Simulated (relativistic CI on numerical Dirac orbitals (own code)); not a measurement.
**Forbidden lines of Mt60+**

Calculated at this level of theory: Dirac-Coulomb-Breit CI, orbitals from a KLI potential per configuration, model QED (radiative potential, 1s self-energy scaled to tabulated hydrogen-like ionisation energies), unscaled Slater integrals (own radial code, finite nucleus).

CI space (outside the closed core [Ar] 3d10): 4s2 4p6 4d10 4f3, 4s2 4p6 4d9 4f4, 4s2 4p6 4d10 4f2 5s, 4s2 4p5 4d10 4f4, 4s2 4p6 4d10 4f2 5p, 4s2 4p6 4d10 4f 5s2, 4s2 4p4 4d10 4f5, 4s 4p6 4d10 4f4, 4s2 4p6 4d9 4f3 5s, 4s2 4p6 4d10 4f 5s 5p, 4s2 4p6 4d10 4f2 5d, 4s2 4p6 4d9 4f2 5s2, 4s2 4p6 4d9 4f3 5p, 4s2 4p6 4d10 4f 5s 5d, 4s2 4p6 4d10 4f 5p2, 4s2 4p6 4d10 4f2 5f, 4p6 4d10 4f5, 4s2 4p6 4d10 4f2 5g, 4s2 4p6 4d10 4f 5p 5d, 4s2 4p5 4d10 4f3 5s, 4s2 4p6 4d10 4f2 6s, 4s2 4p5 4d10 4f2 5s2, 4s2 4p6 4d10 4f 5d2, 4s2 4p6 4d10 4f2 6p, 4s2 4p6 4d10 4f2 6d, 4s2 4p6 4d10 4f2 6g, 4s 4p6 4d10 4f2 5s2, 4s2 4p6 4d10 4f2 7s, 4p6 4d10 4f4 5s. Levels of other configurations are missing.

```tsv
λ vac (nm)	Lower	Upper	Type	A (s⁻¹)	E lower (eV)	E upper (eV)
26.091	4s2 4p6 4d10 4f3 2I°_11/2 [15]	4s2 4p6 4d10 4f3 2G°_9/2 [33]	M1	1.54e+05	53.488	101.008
26.326	4s2 4p6 4d10 4f3 2H°_9/2 [16]	4s2 4p6 4d10 4f3 2F°_7/2 [34]	M1	2.43e+05	57.672	104.767
26.544	4s2 4p6 4d10 4f3 4I°_11/2 [4]	4s2 4p6 4d10 4f3 2H°_11/2 [21]	M1	1.15e+05	35.991	82.699
26.928	4s2 4p6 4d10 4f3 2K°_13/2 [6]	4s2 4p6 4d10 4f3 2I°_13/2 [28]	M1	1.22e+05	44.811	90.854
27.218	4s2 4p6 4d10 4f3 4I°_9/2 [1]	4s2 4p6 4d10 4f3 2G°_7/2 [8]	M1	9.84e+04	0.000	45.551
27.403	4s2 4p6 4d10 4f3 4I°_11/2 [4]	4s2 4p6 4d10 4f3 2H°_9/2 [19]	M1	9.10e+04	35.991	81.235
28.093	4s2 4p6 4d10 4f3 4D°_5/2 [12]	4s2 4p6 4d10 4f3 4D°_7/2 [32]	M1	4.27e+05	53.202	97.335
28.863	4s2 4p6 4d10 4f3 2D°_3/2 [2]	4s2 4p6 4d10 4f3 4D°_5/2 [12]	M1	1.75e+05	10.246	53.202
29.109	4s2 4p6 4d10 4f3 2L°_15/2 [10]	4s2 4p6 4d10 4f3 2L°_17/2 [29]	M1	2.65e+05	49.343	91.936
29.644	4s2 4p6 4d10 4f3 4D°_5/2 [12]	4s2 4p6 4d10 4f3 2F°_5/2 [31]	M1	4.43e+05	53.202	95.026
29.774	4s2 4p6 4d10 4f3 2G°_9/2 [5]	4s2 4p6 4d10 4f3 2H°_11/2 [21]	M1	3.25e+05	41.058	82.699
30.198	4s2 4p6 4d10 4f3 4I°_9/2 [1]	4s2 4p6 4d10 4f3 2G°_9/2 [5]	M1	4.04e+05	0.000	41.058
30.859	4s2 4p6 4d10 4f3 2G°_9/2 [5]	4s2 4p6 4d10 4f3 2H°_9/2 [19]	M1	5.92e+05	41.058	81.235
30.939	4s2 4p6 4d10 4f3 4D°_1/2 [13]	4s2 4p6 4d10 4f3 2D°_3/2 [30]	M1	4.38e+05	53.262	93.336
31.140	4s2 4p6 4d10 4f3 4I°_11/2 [4]	4s2 4p6 4d10 4f3 4I°_13/2 [18]	M1	9.79e+05	35.991	75.806
31.754	4s2 4p6 4d10 4f3 4S°_3/2 [9]	4s2 4p6 4d10 4f3 4S°_3/2 [23]	M1	6.66e+05	45.600	84.645
32.664	4s2 4p6 4d10 4f3 4F°_5/2 [7]	4s2 4p6 4d10 4f3 4F°_7/2 [22]	M1	5.38e+05	45.177	83.135
32.905	4s2 4p6 4d10 4f3 2K°_13/2 [6]	4s2 4p6 4d10 4f3 4I°_15/2 [20]	M1	2.61e+05	44.811	82.490
32.989	4s2 4p6 4d10 4f3 2G°_7/2 [8]	4s2 4p6 4d10 4f3 4F°_7/2 [22]	M1	1.89e+05	45.551	83.135
33.181	4s2 4p6 4d10 4f3 2I°_11/2 [15]	4s2 4p6 4d10 4f3 2I°_13/2 [28]	M1	1.23e+05	53.488	90.854
33.193	4s2 4p6 4d10 4f3 4G°_7/2 [11]	4s2 4p6 4d10 4f3 4G°_9/2 [25]	M1	5.54e+05	50.479	87.832
33.638	4s2 4p6 4d10 4f3 2I°_11/2 [15]	4s2 4p6 4d10 4f3 2I°_11/2 [27]	M1	2.81e+05	53.488	90.346
34.139	4s2 4p6 4d10 4f3 2F°_5/2 [3]	4s2 4p6 4d10 4f3 4D°_5/2 [12]	M1	2.65e+05	16.884	53.202
34.449	4s2 4p6 4d10 4f3 4I°_9/2 [1]	4s2 4p6 4d10 4f3 4I°_11/2 [4]	M1	6.87e+05	0.000	35.991
34.745	4s2 4p6 4d10 4f3 2G°_7/2 [8]	4s2 4p6 4d10 4f3 2H°_9/2 [19]	M1	1.97e+05	45.551	81.235
35.070	4s2 4p6 4d10 4f3 2D°_3/2 [2]	4s2 4p6 4d10 4f3 4S°_3/2 [9]	M1	3.38e+05	10.246	45.600
35.494	4s2 4p6 4d10 4f3 2D°_3/2 [2]	4s2 4p6 4d10 4f3 4F°_5/2 [7]	M1	3.46e+05	10.246	45.177
36.906	4s2 4p6 4d10 4f3 2F°_5/2 [3]	4s2 4p6 4d10 4f3 4G°_7/2 [11]	M1	4.60e+05	16.884	50.479
37.405	4s2 4p6 4d10 4f3 2L°_15/2 [10]	4s2 4p6 4d10 4f3 4I°_15/2 [20]	M1	2.29e+05	49.343	82.490
40.001	4s2 4p6 4d10 4f3 2K°_13/2 [6]	4s2 4p6 4d10 4f3 4I°_13/2 [18]	M1	9.61e+04	44.811	75.806
```

Terms are leading LS components. Brackets give the number of a level in order of energy, since labels repeat. The list gives strong lines, with weight on those to low levels, among the lowest 400 of 9933 levels, so that lines to higher ones, which can be the strongest, are missing. Levels whose partners in the same complex of configurations lie outside the list can be far off, and so can their lines. Rates are taken at the computed energies, electric ones in the length gauge.

At this charge energies of transitions that change n are usually good to better than 1 %, and those within a shell (Δn = 0) to a few per cent.

LS names give the leading component of a level, which can be under half, so a name can repeat, a term be missing and a line seem to break the LS rules.

Timing: the calculation behind this took 16 s on one thread (processor not recorded).
